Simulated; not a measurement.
A structure relaxed at PBE0-D4/def2-TZVP, charge 0, multiplicity 1:

| atom | x (Å) | y (Å) | z (Å) |
| --- | --- | --- | --- |
| B1 | 0.4797 | -1.8841 | 0.0204 |
| Si2 | -0.1220 | -0.0884 | 0.6833 |
| C3 | 0.1901 | 1.2861 | -0.5869 |
| N4 | -0.6838 | 2.0635 | -1.0775 |
| H5 | 1.5027 | -1.9769 | -0.5925 |
| H6 | -0.1291 | -2.8886 | 0.2391 |
| H7 | 0.7171 | 0.1854 | 1.8915 |
| H8 | -1.5592 | 0.0060 | 1.0661 |
| H9 | 1.2156 | 1.4257 | -0.9531 |
| H10 | -1.6112 | 1.8712 | -0.6902 |

Give its formula and SMILES.

CH6BNSi, `B[SiH2]C=N`.

Summarise the bond lengths by kind.

1 × B–Si 2.006 Å; 2 × B–H 1.195 to 1.196 Å; 1 × C–Si 1.897 Å; 2 × H–Si 1.490 to 1.496 Å; 1 × C–N 1.268 Å; 1 × C–H 1.098 Å; 1 × H–N 1.023 Å.

Program: an electronic-structure code.

Wall-clock times of runs on this molecule (10 atoms): PBE0-D4/def2-TZVP relaxation, 77 s; PBE0-D4/def2-TZVP vibrational analysis, 2 min. They ran on 2 threads of Arm Neoverse V2. The hosts were shared, and the program was a development build.
